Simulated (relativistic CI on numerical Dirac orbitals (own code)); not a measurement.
# Sensitivity of the levels of Bh LXXX to α and to the nuclear radius

Calculated at this level of theory: Dirac-Coulomb-Breit CI, separate exchange-only KLI orbitals for each configuration, derivatives by finite differences, unscaled Slater integrals, QED left out (own radial code, finite nucleus).

CI space (outside the closed core [Ne] 3s2): 3p⁶3d¹⁰, 3p⁶3d⁹4s, 3p⁶3d⁹4p, 3p⁶3d⁹4d, 3p⁵3d¹⁰4s, 3p⁶3d⁹4f, 3p⁶3d⁸4s², 3p⁵3d¹⁰4p. Levels of other configurations are missing.

With x = (α/α₀)² − 1 an excitation energy changes as ω = ω₀ + qx; K = 2q/ω₀ is the relative enhancement. Terms are leading LS components, so labels can repeat. The field-shift factor is F = δν/δ⟨r²⟩ for the transition from the lowest level.

Lowest level 3p⁶3d¹⁰ ¹S0.

| Level | ω₀ (cm⁻¹) | q (cm⁻¹) | K | F (GHz/fm²) |
| --- | --- | --- | --- | --- |
| 3p⁶3d⁹4s ³D3 | 29442786 | -1.268e+07 | -0.861 | 74100 |
| 3p⁶3d⁹4s ¹D2 | 29472250 | -1.266e+07 | -0.859 | 74000 |
| 3p⁶3d⁹4p ³P°2 | 31024969 | -1.223e+07 | -0.788 | 16100 |
| 3p⁶3d⁹4p ³F°3 | 31036830 | -1.223e+07 | -0.788 | 16000 |
| 3p⁶3d⁹4s ³D1 | 32536911 | -9.458e+06 | -0.581 | 74700 |
| 3p⁶3d⁹4s ³D2 | 32552082 | -9.456e+06 | -0.581 | 74700 |
| 3p⁶3d⁹4p ³F°2 | 34111346 | -9.024e+06 | -0.529 | 16700 |
| 3p⁶3d⁹4p ³D°1 | 34167510 | -8.993e+06 | -0.526 | 16700 |
| 3p⁶3d⁹4p ¹D°2 | 37144791 | -2.577e+06 | -0.139 | 6020 |
| 3p⁶3d⁹4p ³F°4 | 37145001 | -2.253e+06 | -0.121 | 2500 |
| 3p⁶3d⁹4p ¹P°1 | 37156061 | -2.631e+06 | -0.142 | 6630 |
| 3p⁶3d⁹4p ³D°3 | 37215308 | -2.244e+06 | -0.121 | 2500 |
| 3p⁵3d¹⁰4s ³P°2 | 37776495 | -8.59e+06 | -0.455 | 71600 |

At this charge energies of transitions that change n are usually good to better than 1 %, and those within a shell (Δn = 0) to a few per cent.
